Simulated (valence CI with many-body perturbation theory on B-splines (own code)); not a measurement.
## Db XCIX: electric-dipole lines

Calculated by valence CI with perturbative core correlation (CI+MBPT): five valence electrons over a frozen Dirac-Fock core [He], a basis of 11 s, 11 p, 10 d, 8 f, 5 g, 2 h functions for each j, with the one-electron correlation potential Σ1, the two-electron term Σ2, the three-electron term Σ3, Breit, model QED; selected CI, second order for the rest, scaled by the run's own slope (own B-spline code, finite nucleus).

No measured spectrum was set against this ion. As an estimate, large intervals hold to a few tenths of a per cent, small ones and those within an open d or f shell to about a per cent. Among the levels kept, up to 6500 cm⁻¹ of a level comes from second order outside the variational space, and about a tenth of that is noise between levels of different J, which matters for small intervals.

Lines 1 to 50 of 599 in falling wavelength, among levels below 32327 eV, chosen from the strongest by gf and those to the six lowest levels. Wavelengths and rates use the calculated energies. Electric multipoles are in the length gauge, E1 and E2 with the static RPA response of the core. Weak lines are less certain than strong ones. Lines between different terms over intervals too small for the method are left out, as are lines whose strength nearly cancels. The highest levels of a list are the least certain.

Levels are named by their leading jj configuration (3d3/2^4 stands for four electrons in 3d with j = 3/2), which in mixed levels can hold well under half, so a name can repeat and another be missing. Letters in brackets count levels of one name in rising energy.

```csv
λ vac (Å),Upper,Lower,A (s⁻¹),log gf,Branch %
1132,(2s^2 2p1/2^2 6h11/2) J=11/2,(2s^2 2p1/2^2 6g9/2) J=9/2,5.72e+07,-0.88,0.0
920.0,(2s^2 2p1/2^2 6d3/2) J=3/2,(2s^2 2p1/2^2 6p3/2) J=3/2,4.21e+07,-1.67,0.0
743.9,(2s^2 2p1/2^2 6h9/2) J=9/2,(2s^2 2p1/2^2 6g7/2) J=7/2,1.97e+08,-0.79,0.0
712.6,(2s^2 2p1/2^2 6g9/2) J=9/2,(2s^2 2p1/2^2 6f7/2) J=7/2,4.06e+08,-0.51,0.0
619.2,(2s^2 2p1/2^2 6p1/2) J=1/2,(2s^2 2p1/2^2 6s) J=1/2,6.53e+08,-1.12,0.0
523.8,(2s^2 2p1/2^2 5d3/2) J=3/2,(2s^2 2p1/2^2 5p3/2) J=3/2,1.02e+08,-1.77,0.0
420.8,(2s^2 2p1/2^2 6g7/2) J=7/2,(2s^2 2p1/2^2 6f5/2) J=5/2,1.89e+09,-0.40,0.0
420.0,(2s^2 2p1/2^2 5g9/2) J=9/2,(2s^2 2p1/2^2 5f7/2) J=7/2,6.19e+08,-0.79,0.0
355.2,(2s^2 2p1/2^2 6f7/2) J=7/2,(2s^2 2p1/2^2 6d5/2) J=5/2,4.24e+09,-0.19,0.0
348.8,(2s^2 2p1/2^2 5p1/2) J=1/2,(2s^2 2p1/2^2 5s) J=1/2,1.66e+09,-1.22,0.0
247.5,(2s^2 2p1/2^2 5g7/2) J=7/2,(2s^2 2p1/2^2 5f5/2) J=5/2,2.90e+09,-0.67,0.0
238.8,(2s^2 2p1/2^2 4d3/2) J=3/2,(2s^2 2p1/2^2 4p3/2) J=3/2,3.86e+08,-1.88,0.0
205.1,(2s^2 2p1/2^2 5f7/2) J=7/2,(2s^2 2p1/2^2 5d5/2) J=5/2,9.04e+09,-0.34,0.0
175.7,(2s^2 2p1/2^2 6f5/2) J=5/2,(2s^2 2p1/2^2 6d3/2) J=3/2,3.24e+10,-0.05,0.0
175.2,(2s^2 2p1/2^2 4p1/2) J=1/2,(2s^2 2p1/2^2 4s) J=1/2,4.76e+09,-1.36,0.0
159.3,(2s^2 2p1/2^2 6d5/2) J=5/2,(2s^2 2p1/2^2 6p3/2) J=3/2,5.06e+10,0.06,0.0
106.5,(2s^2 2p1/2^2 4f7/2) J=7/2,(2s^2 2p1/2^2 4d5/2) J=5/2,1.80e+10,-0.61,0.0
101.0,(2s^2 2p1/2^2 5f5/2) J=5/2,(2s^2 2p1/2^2 5d3/2) J=3/2,7.01e+10,-0.19,0.0
92.25,(2s^2 2p1/2^2 3d3/2) J=3/2,(2s^2 2p1/2^2 3p3/2) J=3/2,1.51e+09,-2.11,0.0
91.76,(2s^2 2p1/2^2 5d5/2) J=5/2,(2s^2 2p1/2^2 5p3/2) J=3/2,1.20e+11,-0.04,0.0
86.50,(2s 2p1/2^2 2p3/2 3p1/2) J=5/2,(2s 2p1/2^2 2p3/2 3s) J=3/2 [a],5.19e+09,-1.46,0.0
84.04,(2s 2p1/2^2 2p3/2 3d3/2) J=5/2 [b],(2s 2p1/2^2 2p3/2 3p3/2) J=5/2 [b],1.53e+09,-2.01,0.0
83.37,(2s 2p1/2^2 2p3/2 3p1/2) J=3/2 [a],(2s 2p1/2^2 2p3/2 3s) J=3/2 [a],2.14e+09,-2.05,0.0
76.91,(2s^2 2p1/2 2p3/2 3p1/2) J=5/2,(2s^2 2p1/2 2p3/2 3s) J=3/2 [b],7.63e+09,-1.39,0.0
76.78,(2s 2p1/2^2 2p3/2 3p1/2) J=3/2 [b],(2s 2p1/2^2 2p3/2 3s) J=3/2 [b],7.88e+09,-1.56,0.0
76.75,(2s 2p1/2^2 2p3/2 3p1/2) J=1/2,(2s 2p1/2^2 2p3/2 3s) J=3/2 [b],1.25e+10,-1.65,0.0
75.83,(2s^2 2p1/2 2p3/2 3d3/2) J=7/2,(2s^2 2p1/2 2p3/2 3p3/2) J=7/2,2.23e+09,-1.81,0.0
75.06,(2s^2 2p1/2 2p3/2 3p1/2) J=3/2 [a],(2s^2 2p1/2 2p3/2 3s) J=1/2,4.88e+09,-1.78,0.0
73.70,(2s^2 2p1/2 2p3/2 3p1/2) J=3/2 [a],(2s^2 2p1/2 2p3/2 3s) J=5/2,4.15e+09,-1.87,0.0
72.63,(2s 2p1/2^2 2p3/2 3d3/2) J=7/2,(2s 2p1/2^2 2p3/2 3p3/2) J=7/2,2.68e+09,-1.77,0.0
70.80,(2s^2 2p1/2 2p3/2 3p1/2) J=5/2,(2s^2 2p1/2 2p3/2 3s) J=5/2,8.92e+09,-1.40,0.0
69.71,(2s^2 2p1/2 2p3/2 3p1/2) J=1/2,(2s^2 2p1/2 2p3/2 3s) J=3/2 [a],1.71e+10,-1.60,0.1
68.51,(2s 2p1/2^2 2p3/2 3p1/2) J=3/2 [b],(2s 2p1/2^2 2p3/2 3s) J=1/2,9.52e+09,-1.57,0.0
68.38,(2s^2 2p1/2 2p3/2 3p1/2) J=3/2 [a],(2s^2 2p1/2 2p3/2 3s) J=3/2 [a],9.10e+09,-1.59,0.0
66.87,(2s^2 2p1/2^2 3p1/2) J=1/2,(2s^2 2p1/2^2 3s) J=1/2,2.34e+10,-1.50,0.1
64.48,(2s^2 2p1/2 2p3/2 3d3/2) J=5/2 [b],(2s^2 2p1/2 2p3/2 3p3/2) J=5/2 [a],2.45e+09,-2.04,0.0
63.30,(2s 2p1/2^2 2p3/2 3p1/2) J=5/2,(2s 2p1/2^2 2p3/2 3s) J=5/2,1.35e+10,-1.31,0.0
61.61,(2s 2p1/2^2 2p3/2 3p1/2) J=3/2 [a],(2s 2p1/2^2 2p3/2 3s) J=5/2,2.43e+10,-1.26,0.0
52.93,(2s^2 2p1/2^2 4f5/2) J=5/2,(2s^2 2p1/2^2 4d3/2) J=3/2,1.36e+11,-0.47,0.0
47.88,(2s^2 2p1/2 2p3/2 3p1/2) J=3/2 [b],(2s^2 2p1/2 2p3/2 3s) J=3/2 [b],1.36e+10,-1.73,0.0
46.75,(2s^2 2p1/2^2 4d5/2) J=5/2,(2s^2 2p1/2^2 4p3/2) J=3/2,3.30e+11,-0.19,0.0
45.95,(2s^2 2p1/2 2p3/2 3p1/2) J=3/2 [b],(2s^2 2p1/2 2p3/2 3s) J=1/2,1.11e+10,-1.85,0.0
45.44,(2s^2 2p1/2 2p3/2 3p1/2) J=3/2 [b],(2s^2 2p1/2 2p3/2 3s) J=5/2,4.38e+10,-1.27,0.1
43.43,(2s^2 2p1/2^2 6d3/2) J=3/2,(2s^2 2p1/2^2 6p1/2) J=1/2,1.90e+12,0.33,0.5
43.36,(2s^2 2p1/2 2p3/2 3p1/2) J=3/2 [b],(2s^2 2p1/2 2p3/2 3s) J=3/2 [a],1.13e+10,-1.89,0.0
42.46,(2s^2 2p1/2^2 6p3/2) J=3/2,(2s^2 2p1/2^2 6s) J=1/2,2.07e+12,0.35,1.8
27.07,(2s 2p1/2^2 2p3/2 3p1/2) J=5/2,(2s^2 2p1/2 2p3/2 3p1/2) J=3/2 [b],1.94e+10,-1.89,0.0
24.72,(2s^2 2p1/2^2 5d3/2) J=3/2,(2s^2 2p1/2^2 5p1/2) J=1/2,4.68e+12,0.23,0.8
24.51,(2s 2p1/2^2 2p3/2 3d5/2) J=7/2 [a],(2s 2p1/2^2 2p3/2 3p3/2) J=5/2 [b],1.15e+10,-2.08,0.0
24.15,(2s^2 2p1/2^2 5p3/2) J=3/2,(2s^2 2p1/2^2 5s) J=1/2,5.27e+12,0.27,3.3
```

Time and hardware: a run of the calculation behind this took 1.9 min on one thread of Arm Neoverse V1. The host was shared with other jobs, which can slow a run.
